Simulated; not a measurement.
Exchange energies: the exact (Fock) value of the Kohn-Sham orbitals and density-functional approximations, as 100 (|E| - |E exact|)/|E exact|, negative where the magnitude is too small. Species: Hg78+ [He]; Sr [Kr] 5s2; P13+ [He]; O+ [He] 2s2 2p3. Calculated with a radial shooting solver on a logarithmic mesh with Libxc functionals: non-relativistic Kohn-Sham, PBE, spin-polarised, spherical densities, point nucleus. Every spin shell is full or empty, so the densities are truly spherical. Functionals are evaluated on that one density, not self-consistently.

| functional | Hg78+ | Sr | P13+ | O+ |
|---|---|---|---|---|
| exact (hartree) | -49.7653 | -101.876 | -9.14016 | -7.88514 |
| LDA | -14.22 | -5.43 | -14.18 | -10.39 |
| B88 | -0.86 | +0.06 | -0.77 | -0.11 |
| RPBE | -0.40 | -0.17 | -0.29 | +0.27 |
| OPTX | -0.60 | +0.92 | -0.53 | -0.04 |
| WC | -4.03 | -0.95 | -3.94 | -2.32 |
| SOGGA | -6.55 | -2.50 | -6.47 | -4.49 |
| B86b | -1.13 | +0.06 | -1.03 | -0.04 |
| APBE | -0.54 | +0.41 | -0.43 | +0.57 |
| revTPSS | +0.01 | -0.83 | +0.05 | -0.08 |
| MS2 | +0.01 | -0.46 | +0.08 | +0.35 |

Run times: 4 timed runs behind this needed 0.1 to 0.27 s of wall time each, on one thread (processor not recorded).
